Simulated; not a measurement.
Input (HF/def2-TZVP):

Input:
```yaml
crystal:
  periodic: [false, false, false]
  atoms:
    - {symbol: Si, position_ang: [1.53523423, -1.06890713, 0.05862114]}
    - {symbol: I, position_ang: [-0.46260465, 0.35472738, -0.01782576]}
    - {symbol: H, position_ang: [1.47008769, -1.91189127, 1.27975967]}
    - {symbol: H, position_ang: [1.55467962, -1.92396005, -1.15569020]}
basis:
  gaussian:
    orbitals: def2-TZVP
hamiltonian:
  xc: {name: HF}
magnetization: {spin_polarized: true, initial_magnetization: 1}
relax: {f_tol: 0.003, max_steps: 100}
```

Output:

```
WARN dft: RAYON_NUM_THREADS=1 ignored (pool sized by the plan → 1); use --threads N
Functional definition: HF
integrals: 0.03 GiB planned
876 factors; their error is unknown
mean field: 0.25 GiB planned
mean field evaluation 1: about -15964.5564 eV, gradient 8.0e0 eV
mean field evaluation 2: about -15965.2831 eV, gradient 3.8e0 eV
mean field evaluation 4: about -15965.4613 eV, gradient 6.1e-1 eV
mean field evaluation 8: about -15965.4716 eV, gradient 1.2e-1 eV
mean field evaluation 16: about -15966.7228 eV, gradient 4.3e-5 eV
mean field -15966.72276646 eV, -586.7662390339 hartree, gradient 1.5e-5 eV, S^2 0.756233; 0 other end points of the search recorded, 0 dependent functions left out
the calculation of the forces begins
reference -15966.72276646 eV, -586.7662390339 hartree; 21, 20 occupied and 78, 79 virtual orbitals, 876 factors
relax step   1: F+E_penalty+E_count = -15966.72276646 eV  Δ(F+E_penalty+E_count) = +0.000e0 eV  max|allowed force component| = 3.281e-1 eV/Å  Δτ_max = 0.0000 Å  (49 SCF iters, accepted)
these checks for a lower state are left out or cut short: starts, cluster_reference, orbital_swaps, neighbouring_geometries, increment
integrals: 0.03 GiB planned
876 factors; their error is unknown
mean field: 0.25 GiB planned
mean field -15966.72558812 eV, -586.7663427280 hartree, gradient 1.7e-5 eV, S^2 0.756214; 0 other end points of the search recorded, 0 dependent functions left out
the calculation of the forces begins
reference -15966.72558812 eV, -586.7663427280 hartree; 21, 20 occupied and 78, 79 virtual orbitals, 876 factors
relax step   2: F+E_penalty+E_count = -15966.72558812 eV  Δ(F+E_penalty+E_count) = -2.822e-3 eV  max|allowed force component| = 5.780e-2 eV/Å  Δτ_max = 0.0195 Å  (45 SCF iters, accepted)
these checks for a lower state are left out or cut short: starts, cluster_reference, orbital_swaps, neighbouring_geometries, increment
integrals: 0.03 GiB planned
876 factors; their error is unknown
mean field: 0.25 GiB planned
mean field evaluation 32: about -15966.7219 eV, gradient 2.0e0 eV
mean field -15966.72638682 eV, -586.7663720800 hartree, gradient 1.7e-5 eV, S^2 0.756202; 0 other end points of the search recorded, 0 dependent functions left out
the calculation of the forces begins
reference -15966.72638682 eV, -586.7663720800 hartree; 21, 20 occupied and 78, 79 virtual orbitals, 876 factors
relax step   3: F+E_penalty+E_count = -15966.72638682 eV  Δ(F+E_penalty+E_count) = -7.987e-4 eV  max|allowed force component| = 1.688e-2 eV/Å  Δτ_max = 0.0084 Å  (46 SCF iters, accepted)
these checks for a lower state are left out or cut short: starts, cluster_reference, orbital_swaps, neighbouring_geometries, increment
integrals: 0.03 GiB planned
876 factors; their error is unknown
mean field: 0.25 GiB planned
mean field -15966.72639913 eV, -586.7663725321 hartree, gradient 1.7e-5 eV, S^2 0.756201; 0 other end points of the search recorded, 0 dependent functions left out
the calculation of the forces begins
reference -15966.72639913 eV, -586.7663725321 hartree; 21, 20 occupied and 78, 79 virtual orbitals, 876 factors
relax step   4: F+E_penalty+E_count = -15966.72639913 eV  Δ(F+E_penalty+E_count) = -1.230e-5 eV  max|allowed force component| = 4.047e-3 eV/Å  Δτ_max = 0.0008 Å  (45 SCF iters, accepted)
these checks for a lower state are left out or cut short: starts, cluster_reference, orbital_swaps, neighbouring_geometries, increment
integrals: 0.03 GiB planned
876 factors; their error is unknown
mean field: 0.25 GiB planned
mean field -15966.72640003 eV, -586.7663725654 hartree, gradient 1.7e-5 eV, S^2 0.756200; 0 other end points of the search recorded, 0 dependent functions left out
the calculation of the forces begins
reference -15966.72640003 eV, -586.7663725654 hartree; 21, 20 occupied and 78, 79 virtual orbitals, 876 factors
relax step   5: F+E_penalty+E_count = -15966.72640003 eV  Δ(F+E_penalty+E_count) = -9.058e-7 eV  max|allowed force component| = 8.323e-5 eV/Å  Δτ_max = 0.0002 Å  (46 SCF iters, accepted)
integrals: 0.03 GiB planned
876 factors; their error is unknown
mean field: 0.25 GiB planned
mean field evaluation 64: about -15965.4648 eV, gradient 6.0e-1 eV
mean field -15966.72640003 eV, -586.7663725654 hartree, gradient 1.7e-5 eV, S^2 0.756200; 1 other end points of the search recorded, 0 dependent functions left out
the calculation of the forces begins
reference -15966.72640003 eV, -586.7663725654 hartree; 21, 20 occupied and 78, 79 virtual orbitals, 876 factors
Total energy: -15966.72640003 eV, -586.7663725654 hartree
Atom 0 at     1.527753    -1.079105     0.058412 Å, force    -0.000005    -0.000083     0.000000 eV/Å
Atom 1 at    -0.462446     0.357498    -0.017834 Å, force     0.000001     0.000001     0.000000 eV/Å
Atom 2 at     1.473944    -1.908205     1.274242 Å, force     0.000000     0.000042     0.000055 eV/Å
Atom 3 at     1.558145    -1.920218    -1.149955 Å, force     0.000004     0.000041    -0.000055 eV/Å
Dipole moment:     0.241108    -0.173585     0.009235 e Å
```
